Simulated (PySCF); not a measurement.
**Tb(III) with different ligands**

Computed with PySCF 2.14.0, PBE0, def2-SVP on the ligands, density fitting, scalar-relativistic core potentials, no spin-orbit coupling, vacuum. The metal has lcecp-1-SVP with ECP54. Each complex is relaxed within the symmetry of a template of the same shape. Distances are means of the shortest metal–ligand contacts, charges and spins Mulliken's; removal energies are rigid, with the ligand's formal charge and no counterpoise, so too large; for an anion taken off a cation in vacuum most of it is the attraction of opposite charges, and multiply charged cations can part far more cheaply with an electron moved from ligand to metal. lcecp potentials hold a fixed number of 4f electrons in the core, out of states, spins and gaps. Ligands: NC cyanide bound by N.

| complex | point group | M–first ligand (Å) | charge on M (e) | removal of one first-named ligand (eV) | strongest infrared band, degenerate modes summed (cm⁻¹) | unstable modes (below −25 cm⁻¹) |
| --- | --- | --- | --- | --- | --- | --- |
| [TbH2]+ | C2v | 1.917 | 1.23 | 15.70 | 1649 | 0 |
| [Tb(NH2)2]+ | C2v | 2.081 | 1.21 | 17.06 | 633 | 0 |
| [TbBr2]+ | C2v | 2.532 | 1.26 | 13.74 | 281 | 0 |
| [Tb(NC)2]+ | C2v | 2.112 | 1.59 | 13.85 | 2056 | 0 |
| [TbCl2]+ | C2v | 2.384 | 1.29 | 14.82 | 396 | 0 |
| [Tb(CN)2]+ | C2v | 2.260 | 1.59 | 13.67 | 2269 | 0 |

Problem. What does the calculation give for [Tb(OH)2]+?

Solution. point group: C2v, M–first ligand (Å): 1.964, charge on M (e): 1.40, removal of one first-named ligand (eV): 17.67, strongest infrared band, degenerate modes summed (cm⁻¹): 3933, unstable modes (below −25 cm⁻¹): 0.
```xyz
5

Tb    0.0000    0.0000   -0.5817
O     1.6330   -0.0344    0.5097
H     2.2854   -0.0479    1.2177
O    -1.6330    0.0344    0.5097
H    -2.2854    0.0479    1.2177
```

Moved off a saddle point of the template and relaxed again: [Tb(NH2)2]+. One start shape was tried for each, so a minimum needn't be the lowest isomer.

Timing: 28 timed runs behind this (inputs of 3 to 7 atoms) took 0.2 to 98 s of wall time each (median 8.9 s), on 2 threads of various AMD EPYC, Arm Neoverse and Intel Xeon processors. The hosts were shared, so the times are rough.
